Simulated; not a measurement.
**Abstraction of H: C3H7N + CBrCl2 → C3H6N + CHBrCl2**

Species: C3H7N (allylamine) `C=CCN`, singlet; CBrCl2 `Cl[C](Cl)Br`, doublet; C3H6N `C=CC[NH]`, doublet; CHBrCl2 `ClC(Cl)Br`, singlet. A radical takes H: the energy is the difference in strength between the N–H bond broken and the C–H bond made.

Shapes, held fixed at every level: PBE0-D4/def2-TZVP. Flexible molecules stand in one conformer, not always the lowest. Programs: an electronic-structure code. The zero-point and thermal change to 298 K, harmonic and unscaled (PBE0-D4/def2-TZVP), is -6.7 kJ/mol.

```tsv
level	kind	ΔH(298 K) (kJ/mol)	less CCSD(T)/def2-TZVPP
r2SCAN-D4/def2-TZVPP	meta-GGA	+24.7	+5.6
B3LYP-D4/def2-TZVPP	global hybrid	+23.2	+4.1
BHLYP-D4/def2-TZVPP	global hybrid	+14.8	-4.3
PBE0-D4/def2-TZVPP	global hybrid	+26.5	+7.4
wB97M-V/def2-TZVPP	range-separated hybrid	+20.4	+1.3
wB97X-V/def2-TZVPP	range-separated hybrid	+21.8	+2.7
B2PLYP/def2-TZVPP	double hybrid	+23.8	+4.7
CCSD(T)/def2-TZVPP	coupled cluster or CI	+19.1	0.0
```

The highest level, CCSD(T)/def2-TZVPP, gives ΔH(298 K) = +19.1 kJ/mol; the levels span +14.8 to +26.5. The column of differences is taken from that level and isn't an error. No measured value is set beside it here. Open shells run unrestricted. Relativity is left out for Br. Outer-core shells of Br are correlated, in sets that cover them unevenly.

Timing: 36 timed runs behind this (inputs of 4 to 11 atoms) took 1.9 s to 2.1 min of wall time each (median 4.2 s), on 2 to 4 threads of Arm Neoverse V1 or Intel Xeon Platinum 8488C (where recorded). Some hosts were shared with other jobs. The program was a development build.
